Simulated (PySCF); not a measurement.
PBE beside CCSD(T) along the halogens: bonds to Bi

PBE and CCSD(T) in PySCF with def2-SVP on every atom (core potentials on Bi, At), for the lowest determinant that a PBE0 search found; no spin–orbit coupling.

```tsv
molecule	state (unpaired electrons)	PBE Re (Å)	PBE ωe (cm⁻¹)	PBE De (eV)	CCSD(T) Re (Å)	CCSD(T) ωe (cm⁻¹)	CCSD(T) De (eV)
BiF	triplet (π ↑↑)	2.068	548	4.06	?	?	?
BiCl	triplet (π ↑↑)	2.487	330	3.19	2.490	332	2.28
BiBr	triplet (π ↑↑)	2.627	220	2.88	2.640	220	2.09
BiAt	triplet (π ↑↑)	2.902	144	2.31	2.937	140	1.57
```

(1) Estimate the CCSD(T) values of BiF by adding the mean shift from PBE to CCSD(T) of the other rows, and compare with the calculation.

(2) What are the mean differences of PBE from CCSD(T) over the whole series?

In a basis of this size CCSD(T) is itself not converged; it tends to give bonds that are too long and too weak.

Correlated steps freeze the inner cores (5 to 13 orbitals); shallow outer-core shells are correlated. Correlated levels converge slowly with the basis: in double zeta they bind strong bonds too weakly, by up to about 1 eV, and carry superposition errors of some tenths. These are scalar-relativistic numbers at best; spin–orbit coupling would shift them, the dissociation energy most. States were picked by a PBE0 search and need not be the measured ground states.

## Answers

(1) The mean shifts are +1.7 pm, -1 cm⁻¹ and -0.81 eV, which give 2.085 Å, 547 cm⁻¹ and 3.25 eV. CCSD(T)/def2-SVP gives Re = 2.055 Å, ωe = 564 cm⁻¹, De = 3.03 eV.

(2) Re -1.0 pm, ωe -4 cm⁻¹, De +0.87 eV.
